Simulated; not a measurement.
Single points on C4H6Br2CuN2⁺, that is CuBr2(NCMe)2 with one electron fewer.

```yaml
crystal:
  periodic: [false, false, false]
  atoms:
    - {symbol: Cu, position_ang: [-0.144185, 0.025229, 1.727198]}
    - {symbol: Br, position_ang: [-0.197969, 1.495813, 3.671053]}
    - {symbol: N, position_ang: [0.027780, 1.509433, 0.452544]}
    - {symbol: C, position_ang: [0.129891, 2.446447, -0.234568]}
    - {symbol: C, position_ang: [0.255971, 3.612379, -1.081330]}
    - {symbol: H, position_ang: [0.592107, 4.480425, -0.478195]}
    - {symbol: H, position_ang: [-0.723826, 3.851553, -1.542525]}
    - {symbol: H, position_ang: [0.996665, 3.421290, -1.883995]}
    - {symbol: Br, position_ang: [-0.429920, -1.373981, 3.702800]}
    - {symbol: N, position_ang: [-0.108649, -1.498165, 0.488314]}
    - {symbol: C, position_ang: [-0.095357, -2.454587, -0.179157]}
    - {symbol: C, position_ang: [-0.079235, -3.644966, -1.000710]}
    - {symbol: H, position_ang: [-0.477849, -3.417351, -2.009948]}
    - {symbol: H, position_ang: [-0.704985, -4.432625, -0.533383]}
    - {symbol: H, position_ang: [0.959581, -4.020895, -1.098097]}
basis:
  gaussian: {orbitals: def2-TZVP, initial_orbitals: start.molden}
total_charge: 1
magnetization: {spin_polarized: true, initial_magnetization: 2}
hamiltonian: {xc: pbe0, dispersion: d4}
scf: {omitted_lower_state_checks: [starts]}
output: {orbitals: {seedname: orbitals}}
```

The file start.molden holds the orbitals of an earlier run on this structure, at another level or in another basis.

```sh
$ dft run in.yaml --threads 4 --pin off --events-out ev --progress --plain --max-ram 6963MiB
```

Output, abridged:

```
Functional definition: PBE0
2662 factors; their error is unknown
the host lacks memory for fits, so the integrals are decomposed
2591 factors; integrals over basis functions are off by at most 1.2e-3 eV
mean field evaluation 1: about -191919.7717 eV, gradient 1.6e2 eV
mean field evaluation 2: about -191924.6924 eV, gradient 6.3e0 eV
mean field evaluation 4: about -191925.1390 eV, gradient 5.1e-1 eV
mean field evaluation 8: about -191925.1427 eV, gradient 5.5e-5 eV
mean field -191925.14266135 eV, -7053.1189012706 hartree, gradient 5.5e-5 eV, S^2 2.009223; 0 other end points of the search recorded, 0 dependent functions left out
reference -191925.14270741 eV, -7053.1189029630 hartree; 72, 70 occupied and 291, 293 virtual orbitals, 2591 factors
Total energy: -191925.50165691 eV, -7053.1320941140 hartree
Checks for a lower state left out: starts
```

Hardware: 4 threads of Arm Neoverse V2 on a shared host. Wall time 29 s, peak host memory 2.1 GiB.

First input, but with `hamiltonian: {xc: pbe, dispersion: d4}` (abridged; 12 s):

```
Functional definition: PBE
mean field -191920.34606820 eV, -7052.9426297235 hartree, gradient 1.4e-5 eV, S^2 2.003405
Total energy: -191920.76044739 eV, -7052.9578578778 hartree
Checks for a lower state left out: starts
```

Geometry: PBE-D4/def2-SVP.

In the charge 1 triplet, Br2 and Br9 lie 2.88 Å apart (atoms count from 1), so these atoms are partly bonded to each other.
